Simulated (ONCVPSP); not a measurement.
Wu-Cohen ONCV dataset for La (Z = 57), scalar-relativistic all-electron reference.

La, optimised norm-conserving Vanderbilt (ONCV), made with ONCVPSP 4.0.1 (Wu-Cohen, scalar-relativistic). Core [Kr] 4d10, reference 5s2 5p6 5d1.5 6s1.5. Waves: 5s+6s: rc 2.15 bohr, ncon 5, nbas 8, qcut 5.6 1/bohr, 2 projectors; 5p: rc 1.85 bohr, ncon 4, nbas 7, qcut 4.1 1/bohr, 2 projectors, debl 1.1 Ha; 5d: rc 3.15 bohr, ncon 4, nbas 9, qcut 6.1 1/bohr, 2 projectors, debl 3.6 Ha; f scattering state at 0.18 Ha: rc 2.85 bohr, ncon 4, nbas 8, qcut 3.5 1/bohr, 2 projectors, debl 1.1 Ha. Local part: polynomial inside 1.55 bohr (lpopt 5, dvloc0 0 Ha). Core correction: none.

Q: Does this generation succeed?

A: No. ONCVPSP 4.0.1 stopped with "ERROR pspot: first pseudo wave function has node, program will stop": the optimised pseudo-wave of the first projector has a node, so the radial equation cannot be inverted for a potential. It happened in the s channel.

Timing: the ONCVPSP run behind this lasted 0.2 s of wall time on one thread (processor not recorded).
